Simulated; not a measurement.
The numbers below are computed, except where a source is named.
The astatine anion At-, [Rn], held by a Watson sphere: a shell of charge +1 at radius R that stands for the Madelung well of a crystal (potential energy -1/R inside, -1/r outside, in hartree with lengths in bohr). Code: a radial shooting solver on a logarithmic mesh with Libxc functionals. Model: scalar-relativistic Kohn-Sham, PBE, spin-polarised, spherical densities, point nucleus. Response by self-consistent Sternheimer equations with the Hartree and adiabatic LDA kernel, the relativistic mass of each level held fixed and spin-orbit coupling left out. The sphere does not respond.

R (bohr),e(5d) (eV),e(6s) (eV),e(6p) (eV),<r> 6p (bohr),sum of <r^2> (bohr^2),X-ray form factor at sin(theta)/lambda = 0.1 1/angstrom,alpha (bohr^3)
2.84,-38.948,-19.339,-7.051,2.661,85.60,80.714,46.36
3.03,-38.772,-19.106,-6.884,2.684,86.54,80.679,48.64
3.87,-38.081,-18.212,-6.099,2.765,90.04,80.561,59.51
4.44,-37.635,-17.694,-5.585,2.802,91.77,80.514,66.77
4.88,-37.307,-17.334,-5.218,2.822,92.80,80.489,71.99
5.41,-36.937,-16.942,-4.816,2.840,93.75,80.470,77.66
5.46,-36.904,-16.907,-4.780,2.841,93.83,80.468,78.15
6.15,-36.476,-16.464,-4.327,2.856,94.68,80.454,84.34

Run times: 8 timed runs behind this took 0.5 to 0.53 s of wall time each (median 0.52 s), on one thread (processor not recorded).
